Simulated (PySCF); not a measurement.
# `C[C@@H]1C=C[C@]1(C)Br`, C₆H₉Br

Geometry (Å), atoms numbered from 1 in this order:
```xyz
16

C    -1.3202    1.0795    1.0667
C    -0.2347    0.7652    0.0536
C    -0.7037    0.5043   -1.3584
C    -0.2645   -0.7500   -1.3945
C     0.3234   -0.6941   -0.0146
C     1.8242   -0.8518    0.1024
Br   -0.5274   -1.9624    1.2405
H    -0.9339    0.9925    2.0801
H    -2.1610    0.3987    0.9556
H    -1.6770    2.0963    0.9163
H     0.5687    1.5044    0.1293
H    -1.2158    1.1393   -2.0568
H    -0.2793   -1.5435   -2.1181
H     2.1195   -1.8732   -0.1318
H     2.1545   -0.6188    1.1134
H     2.3197   -0.1775   -0.5953
```

Computed with GIAO PBE0/6-311G** magnetisability, rotational g tensor and spin-rotation constants, non-relativistic, gas phase (PySCF). Geometry: GFN2-xTB.

The calculation is non-relativistic, which matters for the atoms heavier than Zn.

Q: Give the nuclear spin-rotation constants along the inertial axes (H = +C I·J) beside the isotropic shieldings.

A: Rotational constants 2.6079, 1.4415, 1.2098 GHz. A star marks the isotopologue with that one atom substituted, in its own axes.
| atom | isotope | Caa (kHz) | Cbb (kHz) | Ccc (kHz) | mean (kHz) | σ (ppm) |
| --- | --- | --- | --- | --- | --- | --- |
| Br7 | 79Br | 1.571 | 2.729 | 2.585 | 2.295 | 2112.0 |
| H8 | 1H | -0.164 | -0.148 | -0.035 | -0.116 | 30.6 |
| H9 | 1H | -0.235 | -0.122 | -0.029 | -0.129 | 30.8 |
| H10 | 1H | -0.062 | -0.090 | -0.138 | -0.097 | 30.8 |
| H11 | 1H | -0.174 | -0.159 | 0.004 | -0.110 | 29.2 |
| H12 | 1H | 0.108 | -0.143 | -0.071 | -0.035 | 25.7 |
| H13 | 1H | -0.273 | -0.052 | 0.031 | -0.098 | 25.6 |
| H14 | 1H | -0.154 | -0.053 | -0.112 | -0.106 | 30.0 |
| H15 | 1H | -0.255 | -0.146 | 0.012 | -0.130 | 30.1 |
| H16 | 1H | -0.020 | -0.122 | -0.132 | -0.091 | 30.7 |
| C1 | 13C* | 0.363 | 0.195 | 0.176 | 0.244 | 169.8 |
| C2 | 13C* | 0.439 | 0.282 | 0.253 | 0.324 | 136.3 |
| C3 | 13C* | 0.924 | 0.338 | 0.487 | 0.583 | 43.8 |
| C4 | 13C* | 0.820 | 0.391 | 0.518 | 0.576 | 39.6 |
| C5 | 13C* | 0.553 | 0.324 | 0.316 | 0.398 | 108.5 |
| C6 | 13C* | 0.399 | 0.219 | 0.205 | 0.274 | 157.6 |

For the geometry as given, no vibrational averaging.

The PySCF run behind this (16 atoms in its input) took 63 s of wall time on one thread of Arm Neoverse N1, with a peak memory of 1 GiB. The host was shared with other jobs, which can slow a run.
